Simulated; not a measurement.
Program: an electronic-structure code.

input.yaml

```yaml
crystal:
  periodic: [false, false, false]
  atoms:
    - { symbol: O, position_ang: [-0.495989, -0.973425, -0.286392] }
    - { symbol: B, position_ang: [0.407268, -0.087961, 0.141104] }
    - { symbol: I, position_ang: [-0.002711, 2.046468, 0.158986] }
    - { symbol: H, position_ang: [-1.337211, -0.597882, -0.583209] }
    - { symbol: H, position_ang: [1.478643, -0.4608, 0.528212] }
magnetization:
  spin_polarized: true
basis:
  gaussian: { orbitals: def2-SVP }
hamiltonian:
  xc: b3lyp
neb:
  order_check: false
  images: 7
  f_tol: 0.05
  max_iterations: 8
  final_atoms:
    - { symbol: O, position_ang: [0.30836113, -0.3825844, 0.07757006] }
    - { symbol: B, position_ang: [1.1123285, -1.24233979, 0.31984065] }
    - { symbol: I, position_ang: [-2.16120077, 2.42266095, -0.65287521] }
    - { symbol: H, position_ang: [-1.11217796, 1.21507461, -0.34393309] }
  initial_path: idpp
```

Run as:

```bash
$ dft run input.yaml --threads 1 --pin off --max-ram 2048MiB --backend cpu --events-out ev --progress --plain --runs-dir out
```

Task: What happens when this is run?

Result: The program refused the input.

```
Error: invalid value for `neb.final_atoms`: lists 4 atoms but crystal.atoms has 5 — the final endpoint must contain the same atoms in the same order
```

Run time: the B3LYP/def2-SVP path search behind this (5 atoms in its input) lasted 0.03 s of wall time on one thread of Arm Neoverse V1. The host was shared, so the time is rough. The program was a development build.
